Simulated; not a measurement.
Reactions of `CO[SiH2]CCl`.

Isolated molecules relaxed with PBE0-D4/def2-TZVP; ΔE leaves out vibrations. CCSD(T)/CBS is the MP2 limit (def2-TZVPP, def2-QZVPP) plus CCSD(T) − MP2 in def2-TZVPP, frozen cores. This one scheme is used for every species. DFT in def2-TZVPP. B3LYP here is the variant with VWN-RPA as its local correlation; programs differ in this. Triplets are unrestricted, without spin–orbit coupling. def2 core potentials past Kr. For Sb, Se, Te outer-core shells are correlated without core-valence functions, which leaves a few kJ/mol of doubt a bond. Scalar relativity is left out up to krypton. Each species was taken in one conformer, which may not be the lowest.

| reaction | B3LYP-D4 (kcal/mol) | PBE-D4 (kcal/mol) | r2SCAN-D4 (kcal/mol) |
| --- | --- | --- | --- |
| `CO[SiH2]CCl` → `CO[SiH2]Cl` + `[CH2]` (triplet) | 69.7 | 73.6 | 64.9 |
| `CO[SiH2]CCl` + H₂Te → `ClC[SiH2][TeH]` + CH₃OH | 8.5 | 4.1 | 7.1 |
| `CO[SiH2]CCl` + `BC[CH2][SbH2]` → `ClC[SiH2][SbH2]` + `BCCOC` | 21.5 | 17.9 | 20.8 |
| `CO[SiH2]CCl` + NH₃ → `CO[SiH2]CN` + HCl | 5.2 | 5.0 | 5.4 |
| `CO[SiH2]CCl` + `O[SiH3]` → `[SiH3]O[SiH2]CCl` + CH₃OH | -4.9 | -4.0 | -4.4 |
| `CO[SiH2]CCl` + H₂Se → `CO[SiH2][SeH]` + `CCl` | -15.6 | -16.4 | -16.5 |
| `CO[SiH2]CCl` + `C#C[SiH](O)F` → `C#C[SiH](F)OC` + `O[SiH2]CCl` | -0.6 | -0.7 | -0.9 |
| `CO[SiH2]CCl` + PH₃ → `P[SiH2]CCl` + CH₃OH | 18.3 | 13.3 | 16.7 |
| `CO[SiH2]CCl` + `N[SiH3]` → `CO[SiH2][SiH2]N` + `CCl` | 1.3 | -1.4 | 1.0 |
| `CO[SiH2]CCl` + H–F → `CO[SiH2]F` + `CCl` | -38.1 | -35.0 | -38.4 |

(1) Give the CCSD(T)/CBS values in the same order. (An estimate is asked.)

Largest T1 diagnostic: 0.013, for PH₃.

## Answers

(1) The calculation gave: 70.7, 6.6, 22.9, 5.5, -4.8, -16.4, -0.8, 17.3, 2.4, -37.1 kcal/mol.

Wall times of runs on species here (2 to 14 atoms): PBE-D4/def2-TZVPP single point (26 runs), 0.2 to 4.2 s each; B3LYP-D4/def2-TZVPP single point (26 runs), 0.25 to 8.5 s each; MP2/def2-QZVPP single point (16 runs), 4.3 to 52 s each; CCSD(T)/def2-TZVPP single point (26 runs), 0.25 s to 7 min each. They ran on 2 to 4 threads of various AMD EPYC, Arm Neoverse and Intel Xeon processors (where recorded). Some hosts were shared, so the times are rough. The program was a development build.
